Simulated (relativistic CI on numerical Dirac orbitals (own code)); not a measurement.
## Level scheme of Es67+

Computed by Dirac-Coulomb-Breit CI, separate exchange-only KLI orbitals for each configuration, QED by a radiative potential, unscaled Slater integrals (own radial code, finite nucleus).

Configurations in the expansion (outside the closed core [Ar] 3d10): 4s²4p², 4s²4p4d, 4s4p³, 4s²4d², 4p⁴, 4s²4p4f, 4s4p²4d, 4s²4f², 4s4p²4f, 4p²4d², 4s²4d4f, 4s4p4d², 4p³4d, 4p²4f², 4s4p4d4f, 4p³4f. Levels of other configurations are missing.

The lowest level is 4s²4p² ³P0, with 68 % of that term; Hund's rules for 4s²4p² give ³P with J = 0, in agreement.

```csv
No.,Configuration,Term,J,E (eV),%,Lifetime (s)
1,4s²4p²,³P,0,0.00,68,
2,4s²4p²,³P,1,460.69,100,1.77e-09
3,4s²4p²,¹D,2,467.03,65,1.31e-08
4,4s4p³(2P°),³P°,2,630.31,48,1.46e-11
5,4s4p³(2D°),³D°,1,652.63,29,2.12e-13
6,4s²4p4d,³F°,2,705.00,75,1.94e-11
7,4s²4p4d,³D°,1,736.16,48,5.82e-14
8,4s²4p4d,³P°,2,812.97,47,7.42e-13
9,4s²4p4d,³F°,3,814.69,49,9.59e-13
10,4s4p²(1S)<2S>4d,³D,1,876.50,47,6.61e-12
11,4s4p²(1S)<2S>4d,³D,2,882.87,30,6.59e-12
12,4s²4p²,³P,2,932.81,65,3.57e-10
13,4s²4p²,¹S,0,946.93,67,3.79e-10
14,4s4p²(1S)<2S>4d,³D,3,980.34,37,9.33e-13
15,4s4p²(3P)<4P>4d,³F,2,993.02,26,8.63e-13
16,4s²4p4f,³G,3,1073.79,73,1.17e-12
17,4s4p³(2D°),³D°,2,1082.95,49,4.96e-13
18,4s²4p4f,³F,2,1083.95,46,1.21e-12
19,4s4p³(2D°),³D°,3,1097.49,97,6.08e-13
20,4s4p³(2P°),³P°,0,1105.95,95,2.83e-13
21,4s²4p4f,³D,3,1108.63,52,1.68e-12
22,4s²4p4f,³G,4,1109.05,42,2.20e-12
23,4s4p³(2P°),³P°,1,1119.06,41,1.67e-13
24,4s4p³(2D°),¹D°,2,1120.47,70,1.19e-13
25,4s4p³(4S°),³S°,1,1123.42,35,8.86e-14
26,4s²4p4d,³D°,2,1192.10,48,6.49e-14
27,4s²4p4d,³F°,3,1193.83,49,9.96e-14
28,4s²4p4d,³P°,0,1194.80,94,8.18e-14
29,4s²4p4d,³P°,1,1194.95,53,7.69e-14
30,4s4p²(1S)<2S>4f,³F°,2,1247.31,45,8.51e-13
31,4s4p²(1S)<2S>4f,³F°,3,1249.55,30,1.07e-12
32,4s²4p4d,³F°,4,1267.03,99,1.28e-09
33,4s²4p4d,³P°,2,1276.10,43,1.21e-12
34,4s4p²(1S)<2S>4f,³F°,4,1278.56,39,1.92e-12
35,4s4p²(1S)<2S>4f,³F°,3,1284.48,25,1.67e-12
36,4p⁴,³P,2,1288.00,57,1.48e-13
37,4s²4p4d,³D°,3,1294.09,64,4.15e-13
38,4s²4p4d,¹P°,1,1299.24,62,6.31e-13
39,4p⁴,¹S,0,1300.77,54,1.53e-13
40,4s4p²(3P)<4P>4d,⁵D,1,1322.16,50,3.95e-12
41,4s4p²(3P)<4P>4d,⁵D,0,1322.36,78,1.02e-12
42,4s4p²(3P)<4P>4d,⁵F,2,1323.30,43,6.16e-13
43,4s4p²(3P)<4P>4d,⁵F,3,1327.60,41,2.74e-12
44,4s4p²(1D)<2D>4d,³G,4,1340.96,33,9.45e-12
45,4s4p²(3P)<2P>4d,³F,2,1352.33,62,1.56e-13
```

Energies count from the lowest computed level; ° marks odd parity; lifetimes are radiative, by E1, M1, E2, M2 decay to levels of this space only. Percentages are summed over parent terms; the parents shown are those of the largest component, closed shells are left out there, and <> holds an intermediate term.

The mean weight of the leading LS term, summed over parents, in these 45 levels is 55 %, and that of the leading jj configuration (from the same eigenvectors) 97 %, so jj coupling describes them better and the LS labels are nominal.

At this charge energies of transitions that change n are usually good to better than 1 %, and those within a shell (Δn = 0) to a few per cent.

LS names give the leading component of a level, which can be under half, so a name can repeat, a term be missing and a line seem to break the LS rules.

The calculation behind this took 1.1 s on one thread (processor not recorded).
